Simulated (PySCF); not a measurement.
Cu(THT)(SiH3), C₄H₁₁CuSSi (singlet state).
Geometry (PBE0-D3(BJ)/def2-SVP, Å), atoms numbered from 1 in this order:
```
atom  x, y, z in Å
Cu1   -1.369    0.429   -1.224
S2    -1.349    0.418    1.069
C3     0.236    1.342    1.287
C4     1.279    0.308    1.698
C5     0.920   -1.001    1.005
C6    -0.558   -1.228    1.272
H7     0.080    2.124    2.042
H8     0.485    1.822    0.330
H9     2.290    0.655    1.436
H10    1.252    0.166    2.791
H11    1.087   -0.914   -0.082
H12    1.523   -1.846    1.372
H13   -1.034   -1.930    0.574
H14   -0.745   -1.570    2.301
Si15  -1.101    0.333   -3.477
H16    0.287    0.690   -3.957
H17   -1.998    1.247   -4.274
H18   -1.342   -1.028   -4.084
```

Method: PySCF, PBE0-D3(BJ)/def2-SVP geometry optimisation, gas phase.

Take the most abundant isotopes and a rigid rotor. The values belong to one conformer.

Problem. What are A, B and C (MHz)?

Solution. Ia = 189.81, Ib = 727.20, Ic = 764.15 u·Å²; 505379 MHz·u·Å²/I gives A = 2663, B = 695.0, C = 661.4 MHz.

Problem. Classify the top.

Solution. A near-prolate asymmetric top; Ray's κ = -0.966.

Problem. Is it planar, by Δ = Ic − Ia − Ib?

Solution. Not planar: Δ = Ic − Ia − Ib = -152.86 u·Å². For a rigid frame Δ = −2 Σ m c², so Σ m c² = 76.43 u·Å² lies off the ab plane: 22.19 from hydrogen and 54.24 from heavier atoms. The atom farthest from that plane is 2.15 Å away.

Problem. Give the other two planar moments, Paa and Pbb, and the rms extents of the mass along the axes.

Solution. Paa = Σ m a² = (Ib + Ic − Ia)/2 = 650.77 and Pbb = Σ m b² = (Ia + Ic − Ib)/2 = 113.38 u·Å². With the mass M = 181.96 u, the rms extents √(P/M) along a, b and c are 1.89, 0.79, 0.65 Å.

Problem. List the rotational levels J(Ka,Kc) to J = 4 (cm⁻¹).

Solution. Above 0(0,0):
J = 1: 1(0,1) 0.0452, 1(1,1) 0.1109, 1(1,0) 0.1120
J = 2: 2(0,2) 0.1357, 2(1,2) 0.2002, 2(1,1) 0.2036, 2(2,1) 0.4005, 2(2,0) 0.4005
J = 3: 3(0,3) 0.2714, 3(1,3) 0.3343, 3(1,2) 0.3410, 3(2,2) 0.5362, 3(2,1) 0.5363, 3(3,1) 0.8672, 3(3,0) 0.8672
J = 4: 4(0,4) 0.4522, 4(1,4) 0.5130, 4(1,3) 0.5242, 4(2,3) 0.7172, 4(2,2) 0.7174, 4(3,2) 1.0482, 4(3,1) 1.0482, 4(4,1) 1.5115, 4(4,0) 1.5115

Problem. Which lines would a microwave search look for?

Solution. The dipole components are |μa| = 7.69 D, |μb| = 0.13 D, |μc| = 0.08 D. Intensities carry the squares of the components, which stand as 1.00 : 0.00 : 0.00 (a : b : c). Some lines, for components of 0.1 D or more:

| type | branch | J(Ka,Kc) | MHz | lower level (cm⁻¹) |
| --- | --- | --- | --- | --- |
| a | Q | 4(1,3) ← 4(1,4) | 336 | 0.513 |
| a | Q | 5(1,4) ← 5(1,5) | 504 | 0.736 |
| b | R | 2(0,2) ← 1(1,1) | 745 | 0.111 |
| a | R | 2(0,2) ← 1(0,1) | 2712 | 0.045 |
| a | R | 3(0,3) ← 2(0,2) | 4067 | 0.136 |
| a | R | 4(1,4) ← 3(1,3) | 5357 | 0.334 |
| a | R | 4(3,2) ← 3(3,1) | 5426 | 0.867 |
| a | R | 4(2,2) ← 3(2,1) | 5429 | 0.536 |
| b | Q | 4(2,2) ← 4(1,3) | 5792 | 0.524 |
| b | Q | 2(2,1) ← 2(1,2) | 6003 | 0.200 |
| b | Q | 4(2,3) ← 4(1,4) | 6122 | 0.513 |
| a | R | 5(1,5) ← 4(1,4) | 6696 | 0.513 |
| a | R | 5(3,2) ← 4(3,1) | 6783 | 1.048 |
| a | R | 5(2,3) ← 4(2,2) | 6789 | 0.717 |
| b | Q | 5(3,2) ← 5(2,3) | 9911 | 0.944 |
| b | Q | 3(3,1) ← 3(2,2) | 9922 | 0.536 |
| b | R | 4(2,2) ← 3(1,3) | 11486 | 0.334 |
| b | R | 3(3,1) ← 2(2,0) | 13991 | 0.401 |
| b | R | 5(3,3) ← 4(2,2) | 16700 | 0.717 |
| b | R | 5(3,2) ← 4(2,3) | 16706 | 0.717 |
| b | R | 4(4,1) ← 3(3,0) | 19316 | 0.867 |
| b | R | 4(4,0) ← 3(3,1) | 19316 | 0.867 |
| b | R | 5(5,0) ← 4(4,1) | 24641 | 1.511 |

Stationary, but not proved a minimum. Constants of a rigid frame at the computed geometry: no zero-point averaging, no centrifugal distortion. A rigid rotor knows nothing of internal rotation, which can split or shift real lines.

Cost: the PBE0-D3(BJ)/def2-SVP geometry optimisation behind this (18 atoms in its input) took 3.8 min (wall time) on one thread of Intel Xeon Platinum 8259CL, with a peak memory of 0.8 GiB. The host was shared with other jobs.
